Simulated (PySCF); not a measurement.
Identify the unknown among the candidates.

All candidates are C5H10GeO.

- Triplet: lowest triplet excitation (Tamm–Dancoff): 4.24 eV [TDA CAM-B3LYP/def2-SVPD]
- 1H NMR: chemical shifts (computed TMS as zero) by class: 6.20 (1 H), 5.95 (1 H), 4.55 (1 H), 4.06 (1 H), 3.90 (1 H), 3.82 (1 H), 2.06 (1 H), 1.92 (1 H), 1.52 (1 H), 0.05 (1 H) ppm [GIAO B97-2/pcSseg-1]
- Dipole: 1.66 D [CAM-B3LYP/def2-SVPD]
- Valence photoelectron: vertical ionisation energy: 8.96 eV [ΔSCF CAM-B3LYP/def2-SVPD]
- Couplings: largest of the computed one-bond spin–spin couplings (means over like bonds): 13C–1H +166.2, 13C–1H +164.9, 13C–1H +144.4, 13C–1H +143.8, 13C–1H +140.7, 13C–1H +140.4, 13C–1H +138.7, 13C–13C +77.9 Hz [B3LYP/pcJ-1 (pcSseg-1 on Ge), spin–dipole term left out]
- Rotational structure: rotational constants A, B, C: 2.387, 1.734, 1.329 GHz [PBE0-D3(BJ)/def2-SVP]
- 13C NMR: chemical shifts (computed TMS as zero) by class: 139.9 (1 C), 139.7 (1 C), 66.4 (1 C), 36.3 (1 C), 17.1 (1 C) ppm [GIAO B97-2/pcSseg-1]

The electronic properties come from PySCF, for the isolated species, density fitting. Levels stand in brackets. Geometry: PBE0-D3(BJ)/def2-SVP, one conformer, isolated molecule. Relativistic effects, spin–orbit coupling among them, are left out although an element past zinc is present. Each NMR value is the plain mean over a class of atoms that symmetry, rotation or inversion makes alike.

Problem. Which candidate is it?
A. `C=C1CC([O][GeH3])C1`
B. `OC[C@H]1C=C[CH2][GeH2]1`
C. `[GeH3][O][C@H]1CC12CC2`
D. `C=CC/C=C/[O][GeH3]`
E. `[GeH3][O]C12CC(C1)C2`

Solution. B. It is `OC[C@H]1C=C[CH2][GeH2]1`. Numbering: `[OH:1][CH2:2][C@H:3]1[CH:4]=[CH:5][CH2:6][GeH2:7]1`. 5 carbons fall into 5 classes; from least to most shielded: alkene CH carbon [C5] (139.9 ppm), alkene CH carbon [C4] (139.7 ppm), carbinol carbon (C–OH) [C2] (66.4 ppm), ring sp3 carbon bound to germanium [C3] (36.3 ppm), ring sp3 carbon bound to germanium [C6] (17.1 ppm). Hydrogen classes from least to most shielded: 1 H on an alkene CH carbon, C5 (6.20 ppm), 1 H on an alkene CH carbon, C4 (5.95 ppm), 1 H on a germanium bonded to 2 C and 2 H, Ge7 (4.55 ppm), 1 H on a germanium bonded to 2 C and 2 H, Ge7 (4.06 ppm), 1 H on a carbinol carbon (C–OH), C2 (3.90 ppm), 1 H on a carbinol carbon (C–OH), C2 (3.82 ppm), 1 H on an sp3 carbon bound to germanium, C3 (2.06 ppm), 1 H on an sp3 carbon bound to germanium, C6 (1.92 ppm), 1 H on an sp3 carbon bound to germanium, C6 (1.52 ppm), 1 H on an alcohol oxygen, O1 (0.05 ppm). The couplings run between: +166.2 Hz, alkene CH carbon [C5] and its hydrogen; +164.9 Hz, alkene CH carbon [C4] and its hydrogen; +144.4 Hz, carbinol carbon (C–OH) [C2] and its hydrogen; +143.8 Hz, carbinol carbon (C–OH) [C2] and its hydrogen; +140.7 Hz, sp3 carbon bound to germanium [C6] and its hydrogen; +140.4 Hz, sp3 carbon bound to germanium [C6] and its hydrogen; +138.7 Hz, sp3 carbon bound to germanium [C3] and its hydrogen; +77.9 Hz, alkene CH carbon [C4] and alkene CH carbon [C5]. The first electron is taken from the HOMO, whose largest Löwdin shares are 0.32 on each of 2 atoms of one kind (alkene CH carbon), 0.09 on an sp3 carbon bound to germanium and 0.07 on an sp3 carbon bound to germanium. The optimised geometry has point group C1 and is an asymmetric top. NMR values of atoms bound to Ge lack the spin–orbit term that these neighbours bring.

The others, at the same levels:
- `C=CC/C=C/[O][GeH3]` fails: its computed vertical ionisation energy is 8.36 eV (against 8.96 eV), rotational constant A is 7.131 GHz (against 2.387 GHz) and smallest rotational constant is 0.533 GHz (against 1.329 GHz).
- `C=C1CC([O][GeH3])C1` fails: its computed vertical ionisation energy is 9.20 eV (against 8.96 eV), rotational constant A is 7.301 GHz (against 2.387 GHz) and smallest rotational constant is 0.645 GHz (against 1.329 GHz).
- `[GeH3][O]C12CC(C1)C2` fails: its computed vertical ionisation energy is 9.55 eV (against 8.96 eV), lowest triplet excitation (Tamm–Dancoff) is 6.36 eV (against 4.24 eV) and rotational constant A is 5.127 GHz (against 2.387 GHz).
- `[GeH3][O][C@H]1CC12CC2` fails: its computed lowest triplet excitation (Tamm–Dancoff) is 5.97 eV (against 4.24 eV), rotational constant A is 4.250 GHz (against 2.387 GHz) and smallest rotational constant is 0.881 GHz (against 1.329 GHz).

Each candidate is one conformer, not necessarily the lowest. Dipoles, sizes and rotational constants follow the conformer. The torsions of the flexible species, by atom-mapped SMILES:
- `[CH2:1]=[CH:2][CH2:3]/[CH:4]=[CH:5]/[O:6][GeH3:7]`: C1–C2–C3–C4 120°, C2–C3–C4–C5 -21°, C4–C5–O6–Ge7 0°
- `[CH2:1]=[C:2]1[CH2:3][CH:4]([O:5][GeH3:6])[CH2:7]1`: C3–C4–O5–Ge6 179°
- `[GeH3:1][O:2][C@@:3]12[CH2:4][C@@H:5]([CH2:6]1)[CH2:7]2`: Ge1–O2–C3–C4 178°
- `[GeH3:1][O:2][C@H:3]1[CH2:4][C:5]12[CH2:6][CH2:7]2`: Ge1–O2–C3–C4 -6°

The conformers of `OC[C@H]1C=C[CH2][GeH2]1` aren't listed.

Timing: 12 timed runs behind this (inputs of 17 atoms) took 28 s to 4.5 min of wall time each (median 2.7 min), on one thread of Arm Neoverse V1 or Arm Neoverse V2. Among them: B97-2/pcSseg-1 NMR shielding, 28 s; PBE0-D3(BJ)/def2-SVP geometry optimisation (5 runs), 69 s to 2.8 min each; TDDFT CAM-B3LYP/def2-SVPD (5 runs), 2.9 to 4.5 min each. This isn't a like-for-like benchmark. The hosts were shared with other jobs.
